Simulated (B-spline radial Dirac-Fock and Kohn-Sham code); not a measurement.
Sg 6p1/2: cross section and angular parameters

System: atomic seaborgium, configuration [Rn] 5f14 6d4 7s2 (predicted ground configuration); threshold 65.76 eV (orbital energy of the model). These are calculated numbers from a B-spline atomic structure program; the model is Dirac-Hartree-Slater photoionisation with a Latter tail; cross sections with all multipoles, angular parameters from the dipole term and its interference with E2.

For linearly polarised light dσ/dΩ = σ/(4π) [1 + β P₂(cos θ) + (δ + γ cos²θ) sin θ cos φ], with θ from the polarisation vector and φ the angle between the beam and the projection of the electron momentum on the plane normal to the polarisation.

```
hν (eV)  σ (kb)      β       γ       δ
   79.4    2460  1.809  -0.031  -0.003
   90.9    1680  1.874   0.049  -0.002
    168     261  1.618   0.340  -0.001
    200     156  1.461   0.358   0.003
    217     122  1.375   0.354   0.006
    363    27.5  0.664   0.181   0.034
    371    25.9  0.631   0.170   0.035
    527    10.3  0.152   0.049   0.052
    539    9.78  0.129   0.048   0.052
    600    7.64  0.043   0.061   0.053
    800    4.32  0.045   0.257   0.039
    840    3.98  0.080   0.309   0.035
    893       ?      ?       ?       ?
   1460    1.91  0.798   0.866  -0.018
   1770    1.54  1.044   0.927  -0.029
   1950    1.39  1.151   0.924  -0.033
   2530    1.04  1.382   0.821  -0.037
   2770   0.932  1.444   0.761  -0.037
 2984.4   0.854  1.489   0.706  -0.036
   4000   0.595  1.619   0.459  -0.032
   4150   0.568  1.630   0.428  -0.032
   6000   0.339  1.705   0.149  -0.026
  10300   0.145  1.718   0.042  -0.021
  11000   0.129  1.715   0.061  -0.020
  12700   0.101  1.703   0.132  -0.019
  15000  0.0744  1.686   0.259  -0.016
```

**Question.** Give the values at 893 eV.

**Answer.** σ = 3.60 kb, β = 0.135, γ = 0.379, δ = 0.029.
